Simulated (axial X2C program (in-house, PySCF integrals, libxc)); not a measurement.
AtCl⁻: cheaper levels and CCSD(T), 2c

Computed with an in-house relativistic program for diatomic molecules. Two-component (2c) means X2C with spin–orbit coupling and atomic mean-field two-electron Coulomb and Gaunt terms. Basis: At dyall-acv3z [13s15p11d6f1g], Cl dyall-av3z [9s8p3d2f] (cores contracted in-house); Gaussian nuclei, density fitting, unrestricted open shells. Masses: At 209.987 u, Cl 34.969 u.

State: Ω = 1/2 (⟨Sz⟩ = 0.32, ⟨Lz⟩ = 0.18 at HF); fragments At + Cl-.

```csv
level,Re (Å),ωe (cm⁻¹),De (eV)
PBE0,3.022,144.5,0.857
MP2,2.998,150.8,0.662
CCSD,3.053,139.0,0.644
PW91,3.066,131.3,1.00
```

Correlated methods: 15 electrons correlated (number of frozen shells: At 5 s, 4 p, 3 d, 1 f; Cl 2 s, 1 p), 261 virtual spin orbitals or spinors in MP2, 90 natural virtuals in coupled cluster.

CCSD(T), same Hamiltonian and basis:

Re = 3.034 Å, ωe = 145.3 cm⁻¹, De = 0.64 eV; T1 = 0.013 (Lee–Taylor normalisation).

Give the differences from CCSD(T) in the columns below.



| level | ΔRe (Å) | Δωe (cm⁻¹) | ΔDe (eV) |
| --- | --- | --- | --- |
| PBE0 | -0.012 | -0.8 | 0.22 |
| MP2 | -0.036 | 5.5 | 0.02 |
| CCSD | 0.019 | -6.3 | 0.00 |
| PW91 | 0.032 | -14.0 | 0.36 |

Occupations by symmetry block were frozen at the best pattern of an incomplete PBE0 search. Dissociation energies refer to the lowest single-determinant-based atoms at the same level and basis. Density functionals use the spin component along the axis (collinear). Coupled cluster ran in a truncated set of natural virtual spinors; the MP2 energy of the rest was added. (T) has no such correction and the atoms are truncated less, which lowers De at CCSD(T) by a hundredth of an eV or more. The functionals have no current-density term, which raises determinants with orbital currents, atoms included. The highest occupied level of some functionals is positive through self-interaction error; at Hartree–Fock it is bound. With the outer-core shells frozen, correlated bond lengths of heavy atoms tend to come out a few hundredths of an ångström too long.

Timing: 4 timed runs behind this (inputs of 2 atoms) needed 2.6 to 48 s of wall time each, on one thread of Arm Neoverse V2. The hosts were shared, so the times are rough.
